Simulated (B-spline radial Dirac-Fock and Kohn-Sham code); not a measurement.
## Diagram lines of Pa¹⁴⁺

System: protactinium as Pa¹⁴⁺ in the configuration [Xe] 4f14 5d9.

Input file task.json (cfg lists n, l and occupation; rrms is the nuclear radius in fm):

```json
{"items": [{
  "Z": 91,
  "q": 14,
  "cfg": [[1, 0, 2], [2, 0, 2], [2, 1, 6], [3, 0, 2], [3, 1, 6], [3, 2, 10], [4, 0, 2], [4, 1, 6], [4, 2, 10], [4, 3, 14], [5, 0, 2], [5, 1, 6], [5, 2, 9]],
  "A": 231,
  "rrms": 5.6995,
  "do": ["binding"]
}]}
```

Launch: `python xray_run.py task.json out`

Level of theory: Dirac-Fock energy differences between relaxed states, corrected for Breit and QED terms; a radial B-spline solver. A line energy is the difference of two single-hole energies; the list is a selection of electric-dipole transitions between resolved j subshells. Correlation and solid-state effects are left out.

```
        line  energy (eV)  wavelength (Å)
        K-O3     112416.5         0.11029
        K-O2     112364.0         0.11034
 Kβ2' (K-N3)     111589.5         0.11111
Kβ2'' (K-N2)     111371.8         0.11132
  Kβ1 (K-M3)     108417.2         0.11436
  Kβ3 (K-M2)     107586.5         0.11524
  Kα1 (K-L3)      95865.2         0.12933
  Kα2 (K-L2)      92282.3         0.13435
 Lγ4 (L1-O3)      20934.8         0.59224
       L1-O2      20882.3         0.59373
 Lγ3 (L1-N3)      20107.8         0.61660
       L2-O1      20016.1         0.61942
```

Values without a named source are computed, but for edge energies of neutral atoms, which are taken from tables.
